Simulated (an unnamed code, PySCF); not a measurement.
CH6BN (SMILES CBN), singlet, geometry from GFN2-xTB. Base run: CASSCF(4,6)/6-31G (PySCF).

Input for PySCF:
```python
from pyscf import gto, scf, mcscf
import numpy

mol = gto.M(
    atom='''
B    -0.424003   -0.139544    0.333374
H    -1.240061   -0.487208    1.102521
C     1.105189   -0.503767    0.529679
H     1.246260   -1.582645    0.566940
H     1.478703   -0.116666    1.476203
H     1.746442   -0.116055   -0.259348
N    -0.825317    0.602448   -0.760326
H    -1.777931    0.868168   -0.945213
H    -0.187315    0.937588   -1.463762
''',
    basis='6-31g',
    charge=0,
    spin=0,
    verbose=4,
)

mf = scf.RHF(mol)
mf.kernel()
mc = mcscf.CASSCF(mf, 6, 4)
mc.fix_spin_(ss=0.0)
mc.kernel()
occ = numpy.linalg.eigvalsh(mc.fcisolver.make_rdm1(mc.ci, mc.ncas, mc.nelecas))[::-1]
ss = mc.fcisolver.spin_square(mc.ci, mc.ncas, mc.nelecas)[0]
print('natural occupations', occ.round(4), ' <S^2>', round(ss, 4))
```

Programs used: unnamed code, PySCF; a row that names a program was run with it.

Each row names what was changed in the base input (with any setting that the change needs).

| change | ΔE vs base (mEh) | natural occupations | <S^2> of the state |
|---|---|---|---|
| base | 0.000 | 1.98 1.98 0.02 0.02 0.00 0.00 | 0.00 |
| orbitals = fixed (CASCI); correction = SC-NEVPT2 | -212.3 | 2.00 1.99 0.01 0.00 0.00 0.00 | 0.00 |
| solver = newton | 0.000 | 1.98 1.98 0.02 0.02 0.00 0.00 | 0.00 |
| start = MP2 natural orbitals | ___ | ___ | 0.00 |
| orbitals = fixed (CASCI) | 42.975 | 2.00 1.99 0.01 0.00 0.00 0.00 | 0.00 |
| code = unnamed; correction = SC-NEVPT2, all electrons | -210.9 | - | - |
| active space = 2 electrons, 4 orbitals | 31.193 | 1.98 0.02 0.00 0.00 | 0.00 |
| state_average = 2 states | ___ | - | - |
| fix_spin_ = off | 0.000 | 1.98 1.98 0.02 0.02 0.00 0.00 | 0.00 |
| active space = 4 electrons, 3 orbitals | ___ | ___ | 0.00 |
| correction = SC-NEVPT2 | -210.0 | 1.98 1.98 0.02 0.02 0.00 0.00 | 0.00 |

**Question.** What belongs in the gaps?

**Answer.** 
- start = MP2 natural orbitals, ΔE vs base (mEh): 3.175
- start = MP2 natural orbitals, natural occupations: 1.98 1.97 0.03 0.02 0.00 0.00
- state_average = 2 states, ΔE vs base (mEh): 26.932
- active space = 4 electrons, 3 orbitals, ΔE vs base (mEh): 32.715
- active space = 4 electrons, 3 orbitals, natural occupations: 2.00 1.98 0.02

Active orbitals are taken around the Fermi level unless the row says otherwise; CASSCF can end in different local minima, and two programs can end on different orbitals. State-averaged rows give the lowest state.
